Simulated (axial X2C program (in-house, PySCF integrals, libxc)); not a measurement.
**FrMn⁻: from the spin-free to the two-component result**

Computed with an in-house all-electron X2C program for linear molecules (integrals from PySCF). Spin-free means the one-electron spin-free X2C Hamiltonian; two-component (2c) means X2C with spin–orbit coupling and atomic mean-field two-electron Coulomb and Gaunt terms, so the difference of the two also holds small scalar two-electron terms. Basis: Fr dyall-av2z [14s16p10d5f], Mn dyall-av2z [8s9p5d2f] (cores contracted in-house); Gaussian nuclei, density fitting, unrestricted open shells. Masses: Fr 223.020 u, Mn 54.938 u.

Spin-free state: M_S = 5/2, Λ = 0 (beyond evenly filled blocks: σα, π+α, π-α, δ+α, δ-α); fragments Fr- + Mn.

```json
{"level": "PBE0", "Re (Å)": "4.594", "ωe (cm⁻¹)": "34.6", "De (eV)": "0.242", "μ (D)": "0.28"}
{"level": "HF", "Re (Å)": "4.887", "ωe (cm⁻¹)": "30.1", "De (eV)": "0.143", "μ (D)": "-0.74"}
{"level": "B97-3", "Re (Å)": "4.846", "ωe (cm⁻¹)": "27.6", "De (eV)": "0.172", "μ (D)": "0.95"}
{"level": "BLYP", "Re (Å)": "4.768", "ωe (cm⁻¹)": "19.9", "De (eV)": "0.517", "μ (D)": "0.43"}
```

Dipoles are positive if Mn is the positive end and refer to the centre of mass.

Two-component determinant lowest at the distance of the search:

Ω = 5/2 (⟨Sz⟩ = 2.50, ⟨Lz⟩ = 0.00 at PBE0); fragments Fr- + Mn.

| level | Re (Å) | ωe (cm⁻¹) | De (eV) | μ (D) |
| --- | --- | --- | --- | --- |
| PBE0 | 4.574 | 34.9 | 0.244 | 0.23 |
| HF | 4.878 | 29.2 | 0.146 | -0.65 |
| B97-3 | 4.836 | 27.7 | 0.173 | 0.92 |
| BLYP | 4.750 | 20.0 | 0.517 | 0.38 |

Q: From the two tables, how do the constants change at the PBE0 level (2c against spin-free)?

A: At the PBE0 level Re goes down by 0.020 Å and ωe increases by 0.3 cm⁻¹; De changes by 0.002 eV.

One determinant describes the state; a PBE0 search over occupations chose it and may have missed a lower one. De is counted from the lowest determinant-based energies of the atoms at the same level, without counterpoise correction. Density functionals use the spin component along the axis (collinear). With several unpaired electrons one determinant need not be a pure state. The highest occupied level of some functionals is positive through self-interaction error; at Hartree–Fock it is bound. This is the top spin component of a Σ state; components of lower Ω are not single determinants and can lie lower. The determinant is spin-polarised beyond a pure state at some levels (its spin-free form has ⟨S²⟩ too high), which makes Re and μ there less reliable. Under one Hamiltonian the search converged a single determinant, so lower ones may well exist. Hartree–Fock gets electron affinities wrong, so its lowest charge split need not be the true one.

Cost: 8 timed runs behind this (inputs of 2 atoms) needed 7 to 40 s of wall time each (median 15 s), on one thread of Arm Neoverse N1. The hosts were shared with other jobs, which can slow a run.
